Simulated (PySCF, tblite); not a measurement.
C₅H₁₁FO₃Si.
Cartesian coordinates in Å at the GFN2-xTB level; atoms count from 1:
```xyz
21
C5H11FO3Si angstrom
C      3.788    0.501   -0.056
C      2.635   -0.474    0.126
O      1.431    0.238    0.215
Si    -0.038   -0.343    0.449
O     -0.890    0.929    0.992
C     -2.205    1.126    0.577
C     -2.816   -0.146    0.000
F     -4.125    0.098   -0.348
C     -2.055   -0.626   -1.231
O     -0.710   -0.867   -0.946
H      3.642    1.078   -0.965
H      3.828    1.186    0.786
H      4.726   -0.042   -0.122
H      2.583   -1.168   -0.719
H      2.767   -1.062    1.040
H     -0.090   -1.433    1.422
H     -2.236    1.915   -0.185
H     -2.793    1.454    1.441
H     -2.824   -0.931    0.765
H     -2.127    0.139   -2.014
H     -2.503   -1.553   -1.607
```

The calculation used PBE0/pcSseg-1 in PySCF (dipole) on a GFN2-xTB geometry, gas phase.

Masses are those of the commonest isotopes; rigid-rotor values at the optimised geometry. The values belong to one conformer with, in the numbering `[CH3:1][CH2:2][O:3][Si@H:4]1[O:5][CH2:6][C@@H:7]([F:8])[CH2:9][O:10]1`, C1–C2–O3–Si4 -178°, C2–O3–Si4–O5 160°, O3–Si4–O5–C6 141°, Si4–O5–C6–C7 19°, O5–C6–C7–F8 178°, C6–C7–C9–O10 58°.

(1) What are A, B and C (MHz)?

(2) Classify the top.

(3) Is it planar, by Δ = Ic − Ia − Ib?

(4) Give the other two planar moments, Paa and Pbb, and the rms extents of the mass along the axes.

(5) Predict some low-J microwave lines.

(6) Estimate the classical rotational partition function at 10 K, 100 K and 200 K.

## Answers

(1) Ia = 145.18, Ib = 924.51, Ic = 1006.16 u·Å²; 505379 MHz·u·Å²/I gives A = 3481, B = 546.6, C = 502.3 MHz.

(2) A near-prolate asymmetric top; Ray's κ = -0.970.

(3) Not planar: Δ = Ic − Ia − Ib = -63.53 u·Å². For a rigid frame Δ = −2 Σ m c², so Σ m c² = 31.76 u·Å² lies off the ab plane: 14.69 from hydrogen and 17.08 from heavier atoms. The atom farthest from that plane is 1.99 Å away.

(4) Paa = Σ m a² = (Ib + Ic − Ia)/2 = 892.74 and Pbb = Σ m b² = (Ia + Ic − Ib)/2 = 113.42 u·Å². With the mass M = 166.05 u, the rms extents √(P/M) along a, b and c are 2.32, 0.83, 0.44 Å.

(5) The dipole components are |μa| = 0.81 D, |μb| = 0.80 D, |μc| = 0.70 D. The squared components, which scale the intensities, stand as 1.00 : 0.98 : 0.75 (a : b : c). Some lines, for components of 0.1 D or more:

| type | branch | J(Ka,Kc) | MHz | lower level (cm⁻¹) |
| --- | --- | --- | --- | --- |
| a | R | 1(0,1) ← 0(0,0) | 1049 | 0.000 |
| a | R | 2(1,2) ← 1(1,1) | 2054 | 0.133 |
| a | R | 2(0,2) ← 1(0,1) | 2097 | 0.035 |
| a | R | 2(1,1) ← 1(1,0) | 2142 | 0.134 |
| c | Q | 2(1,2) ← 2(0,2) | 2890 | 0.105 |
| c | Q | 1(1,1) ← 1(0,1) | 2934 | 0.035 |
| b | Q | 1(1,0) ← 1(0,1) | 2979 | 0.035 |
| b | Q | 2(1,1) ← 2(0,2) | 3024 | 0.105 |
| b | R | 1(1,1) ← 0(0,0) | 3983 | 0.000 |
| c | R | 1(1,0) ← 0(0,0) | 4028 | 0.000 |
| b | R | 2(1,2) ← 1(0,1) | 4988 | 0.035 |
| c | R | 2(1,1) ← 1(0,1) | 5121 | 0.035 |
| c | Q | 2(2,1) ← 2(1,1) | 8803 | 0.206 |
| b | Q | 2(2,0) ← 2(1,1) | 8803 | 0.206 |
| b | Q | 2(2,1) ← 2(1,2) | 8936 | 0.201 |
| b | R | 2(2,1) ← 1(1,0) | 10945 | 0.134 |
| c | R | 2(2,0) ← 1(1,0) | 10946 | 0.134 |
| b | R | 2(2,0) ← 1(1,1) | 10990 | 0.133 |

(6) Point group C1, symmetry number σ = 1; q = (√π/σ)·√((kT/h)³/(ABC)), k/h = 20836.6 MHz/K: 5450 at 10 K, 172000 at 100 K, 488000 at 200 K.

Its GFN2-xTB frequencies are all real (lowest 19 cm⁻¹). No vibrational averaging or centrifugal distortion is included, and the geometry carries the error of its method. A rigid rotor knows nothing of internal rotation, which can split or shift real lines.

Hardware: an Arm Neoverse N1 with one thread, no GPU (shared host). Cost: 1.9 min wall (grids of density and orbitals included), 1.0 GiB resident at most. This is the PBE0/pcSseg-1 job that gave the dipole, with the shieldings it also computed.
